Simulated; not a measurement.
Relaxation of [VO]+ (multiplicity 1). Method: PBE0/def2-TZVP, unrestricted.

Input:
```yaml
crystal:
  periodic: [false, false, false]
  atoms:
    - { symbol: V, position_ang: [-0.0038, -0.003, -1.0011] }
    - { symbol: O, position_ang: [0.0038, 0.003, 1.0011] }
basis:
  gaussian: { orbitals: def2-TZVP }
hamiltonian:
  xc: pbe0
total_charge: 1
magnetization:
  spin_polarized: true
  initial_magnetization: 0
relax:
  f_tol: 0.004
  max_steps: 150
  escape_saddle: false
```

Output:

```
[...]
integrals: 0.02 GiB planned
658 factors; their error is unknown
mean field: 0.24 GiB planned
mean field evaluation 1: about -27675.2006 eV, gradient 9.1e1 eV
mean field evaluation 2: about -27107.5499 eV, gradient 3.0e2 eV
mean field evaluation 4: about -27659.6242 eV, gradient 1.1e2 eV
mean field evaluation 8: about -27712.5680 eV, gradient 4.4e-1 eV
mean field evaluation 16: about -27716.0378 eV, gradient 2.8e-1 eV
mean field evaluation 32: about -27716.1357 eV, gradient 8.1e-4 eV
mean field evaluation 64: about -27715.8932 eV, gradient 5.3e0 eV
mean field evaluation 96: about -27715.4185 eV, gradient 1.8e-2 eV
mean field evaluation 128: about -27715.8370 eV, gradient 9.7e-1 eV
mean field evaluation 160: about -27711.8692 eV, gradient 2.9e1 eV
mean field evaluation 192: about -27715.6759 eV, gradient 7.0e-6 eV
mean field evaluation 224: about -27716.1285 eV, gradient 2.0e-6 eV
mean field evaluation 256: about -27716.1329 eV, gradient 9.9e-2 eV
mean field evaluation 288: about -27715.7052 eV, gradient 5.5e-1 eV
mean field evaluation 320: about -27715.8147 eV, gradient 1.3e-1 eV
mean field evaluation 352: about -27716.1321 eV, gradient 1.1e-1 eV
mean field -27716.13569269 eV, -1018.5492000349 hartree, gradient 3.4e-8 eV, S^2 1.880169; 28 other end points of the search recorded, 0 dependent functions left out
the calculation of the forces begins
reference -27716.13572712 eV, -1018.5492013001 hartree; 15, 15 occupied and 61, 61 virtual orbitals, 658 factors
relax step   1: F+E_penalty+E_count = -27716.13569269 eV  Δ(F+E_penalty+E_count) = +0.000e0 eV  max|allowed force component| = 5.262e0 eV/Å  Δτ_max = 0.0000 Å  (1907 SCF iters, accepted)
these checks for a lower state are left out or cut short: starts, cluster_reference, orbital_swaps, neighbouring_geometries, increment
integrals: 0.02 GiB planned
658 factors; their error is unknown
mean field: 0.24 GiB planned
mean field evaluation 384: about -27717.5770 eV, gradient 2.2e0 eV
mean field -27717.95418672 eV, -1018.6160284580 hartree, gradient 6.9e-6 eV, S^2 1.000825; 0 other end points of the search recorded, 0 dependent functions left out
the calculation of the forces begins
reference -27717.95421987 eV, -1018.6160296762 hartree; 15, 15 occupied and 61, 61 virtual orbitals, 658 factors
relax step   2: F+E_penalty+E_count = -27717.95418672 eV  Δ(F+E_penalty+E_count) = -1.818e0 eV  max|allowed force component| = 8.362e0 eV/Å  Δτ_max = 0.1299 Å  (91 SCF iters, accepted)
these checks for a lower state are left out or cut short: starts, cluster_reference, orbital_swaps, neighbouring_geometries, increment
integrals: 0.02 GiB planned
658 factors; their error is unknown
mean field: 0.24 GiB planned
mean field -27717.91501854 eV, -1018.6145890537 hartree, gradient 1.1e-5 eV, S^2 1.000787; 0 other end points of the search recorded, 0 dependent functions left out
the calculation of the forces begins
reference -27717.91504775 eV, -1018.6145901273 hartree; 15, 15 occupied and 61, 61 virtual orbitals, 658 factors
relax step   3: F+E_penalty+E_count = -27717.91501854 eV  Δ(F+E_penalty+E_count) = +3.917e-2 eV  max|allowed force component| = 1.635e1 eV/Å  Δτ_max = 0.1950 Å  (43 SCF iters, rejected (line search))
these checks for a lower state are left out or cut short: starts, cluster_reference, orbital_swaps, neighbouring_geometries, increment
integrals: 0.02 GiB planned
658 factors; their error is unknown
mean field: 0.24 GiB planned
mean field evaluation 416: about -27719.0624 eV, gradient 2.3e-5 eV
mean field -27719.06238242 eV, -1018.6567538986 hartree, gradient 2.3e-5 eV, S^2 1.000813; 0 other end points of the search recorded, 0 dependent functions left out
the calculation of the forces begins
reference -27719.06241220 eV, -1018.6567549931 hartree; 15, 15 occupied and 61, 61 virtual orbitals, 658 factors
relax step   4: F+E_penalty+E_count = -27719.06238242 eV  Δ(F+E_penalty+E_count) = -1.108e0 eV  max|allowed force component| = 2.081e0 eV/Å  Δτ_max = 0.0951 Å  (46 SCF iters, accepted)
these checks for a lower state are left out or cut short: starts, cluster_reference, orbital_swaps, neighbouring_geometries, increment
integrals: 0.02 GiB planned
658 factors; their error is unknown
mean field: 0.24 GiB planned
mean field -27719.09494336 eV, -1018.6579504910 hartree, gradient 6.2e-6 eV, S^2 1.000808; 0 other end points of the search recorded, 0 dependent functions left out
the calculation of the forces begins
reference -27719.09497277 eV, -1018.6579515720 hartree; 15, 15 occupied and 61, 61 virtual orbitals, 658 factors
relax step   5: F+E_penalty+E_count = -27719.09494336 eV  Δ(F+E_penalty+E_count) = -3.256e-2 eV  max|allowed force component| = 7.876e-1 eV/Å  Δτ_max = 0.0231 Å  (44 SCF iters, accepted)
these checks for a lower state are left out or cut short: starts, cluster_reference, orbital_swaps, neighbouring_geometries, increment
integrals: 0.02 GiB planned
658 factors; their error is unknown
mean field: 0.24 GiB planned
mean field -27719.09946106 eV, -1018.6581165136 hartree, gradient 1.6e-5 eV, S^2 1.000809; 0 other end points of the search recorded, 0 dependent functions left out
the calculation of the forces begins
reference -27719.09949054 eV, -1018.6581175970 hartree; 15, 15 occupied and 61, 61 virtual orbitals, 658 factors
relax step   6: F+E_penalty+E_count = -27719.09946106 eV  Δ(F+E_penalty+E_count) = -4.518e-3 eV  max|allowed force component| = 6.324e-2 eV/Å  Δτ_max = 0.0054 Å  (41 SCF iters, accepted)
these checks for a lower state are left out or cut short: starts, cluster_reference, orbital_swaps, neighbouring_geometries, increment
integrals: 0.02 GiB planned
658 factors; their error is unknown
mean field: 0.24 GiB planned
mean field -27719.09949129 eV, -1018.6581176245 hartree, gradient 5.2e-5 eV, S^2 1.000809; 0 other end points of the search recorded, 0 dependent functions left out
the calculation of the forces begins
reference -27719.09952078 eV, -1018.6581187082 hartree; 15, 15 occupied and 61, 61 virtual orbitals, 658 factors
relax step   7: F+E_penalty+E_count = -27719.09949129 eV  Δ(F+E_penalty+E_count) = -3.023e-5 eV  max|allowed force component| = 4.627e-3 eV/Å  Δτ_max = 0.0004 Å  (33 SCF iters, accepted)
these checks for a lower state are left out or cut short: starts, cluster_reference, orbital_swaps, neighbouring_geometries, increment
integrals: 0.02 GiB planned
658 factors; their error is unknown
mean field: 0.24 GiB planned
mean field -27719.09949146 eV, -1018.6581176306 hartree, gradient 2.0e-5 eV, S^2 1.000809; 0 other end points of the search recorded, 0 dependent functions left out
the calculation of the forces begins
reference -27719.09952094 eV, -1018.6581187142 hartree; 15, 15 occupied and 61, 61 virtual orbitals, 658 factors
relax step   8: F+E_penalty+E_count = -27719.09949146 eV  Δ(F+E_penalty+E_count) = -1.641e-7 eV  max|allowed force component| = 1.748e-5 eV/Å  Δτ_max = 0.0000 Å  (28 SCF iters, accepted)
integrals: 0.02 GiB planned
658 factors; their error is unknown
mean field: 0.24 GiB planned
mean field evaluation 448: about -27713.5487 eV, gradient 4.1e1 eV
mean field evaluation 480: about -27718.2760 eV, gradient 3.2e-2 eV
mean field -27719.09949146 eV, -1018.6581176306 hartree, gradient 2.0e-5 eV, S^2 1.000809; 9 other end points of the search recorded, 0 dependent functions left out
the calculation of the forces begins
reference -27719.09952094 eV, -1018.6581187142 hartree; 15, 15 occupied and 61, 61 virtual orbitals, 658 factors
Total energy: -27719.09952094 eV, -1018.6581187142 hartree
Atom 0 at    -0.002880    -0.002274    -0.758811 Å, force    -0.000000    -0.000000    -0.000017 eV/Å
Atom 1 at     0.002880     0.002274     0.758811 Å, force     0.000000     0.000000     0.000017 eV/Å
Dipole moment:    -0.004357    -0.003440    -1.147800 e Å
```

Vibrations at the relaxed geometry, end of the output:

```
the calculation of the forces begins
reference -27719.09931707 eV, -1018.6581112220 hartree; 15, 15 occupied and 61, 61 virtual orbitals, 658 factors
these checks for a lower state are left out or cut short: stability, starts, cluster_reference, orbital_swaps, neighbouring_geometries, increment
integrals: 0.02 GiB planned
658 factors; their error is unknown
mean field: 0.24 GiB planned
mean field -27719.09928575 eV, -1018.6581100710 hartree, gradient 2.4e-6 eV, S^2 1.000809; 0 other end points of the search recorded, 0 dependent functions left out
the calculation of the forces begins
reference -27719.09931522 eV, -1018.6581111541 hartree; 15, 15 occupied and 61, 61 virtual orbitals, 658 factors
Total energy: -27719.09952109 eV, -1018.6581187197 hartree
Atom 0 at    -0.002880    -0.002274    -0.758811 Å, force    -0.000000    -0.000000    -0.000019 eV/Å
Atom 1 at     0.002880     0.002274     0.758811 Å, force     0.000000     0.000000     0.000019 eV/Å
Dipole moment:    -0.004357    -0.003440    -1.147800 e Å
Vibrations: 1210.29 cm⁻¹, zero-point energy 0.075028 eV
```

Outcome: the intended bonds are there; minimum. With <S²> = 1.00, this M_S = 0 solution mixes singlet and triplet and is not a pure singlet. At this level the state lies 37.74 kJ/mol above the end found at multiplicity 3. Bonds are judged by distance (1.2 times the sum of covalent radii, 1.32 for bridging hydrogen, 1.5 where pieces are held stiffly; atoms across a flat four-ring of two O, N, S or halogen bridges, and doubly bridged s-block atoms, are not joined).
